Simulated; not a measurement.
Results of a calculation; reference values are marked as such.
Effect of the nuclear size on the astatine ion At3+, [Hg] 6p2. Code: a radial shooting solver on a logarithmic mesh with Libxc functionals. Model: Dirac Kohn-Sham, LDA (Slater exchange, Perdew-Wang correlation), spin-unpolarised, spherical densities, finite nucleus; open shells fill j = l - 1/2 first; Fermi nuclear charge, rms radius 5.5391 fm. The rms radius is varied about that value; shifts are against it.

rms radius (fm),total energy shift (eV),density at nucleus (e/bohr^3),1s1/2 shift (meV),2s1/2 shift (meV),5s1/2 shift (meV),5p1/2 shift (meV),6s1/2 shift (meV),6p1/2 shift (meV),7s1/2 (empty) shift (meV)
4.6251,-53.7,3.798e+06,-21200,-3330,-43.8,0.480,-6.66,0.646,-1.59
5.2068,-20.1,3.592e+06,-7960,-1250,-16.4,0.178,-2.49,0.242,-0.594
5.5391,0,3.489e+06,0.000,0.000,0.000,0.000,0.000,0.000,0.000
5.8161,17.3,3.409e+06,6830,1070,14.1,-0.151,2.14,-0.207,0.510
6.5971,68.4,3.212e+06,27000,4230,55.7,-0.589,8.47,-0.820,2.02

Slopes of the eigenvalues against <r^2> in GHz/fm^2, as finite differences over the two radii next to the reference (eigenvalue slopes, not the field-shift constants of lines): 1s1/2 533000, 2s1/2 83400, 5s1/2 1100, 5p1/2 -11.8, 6s1/2 167, 6p1/2 -16.2, 7s1/2 (empty) 39.8.

Timing: 5 timed runs behind this took 0.23 s of wall time each, on one thread of Arm Neoverse N1. The hosts were shared with other jobs, which can slow a run.
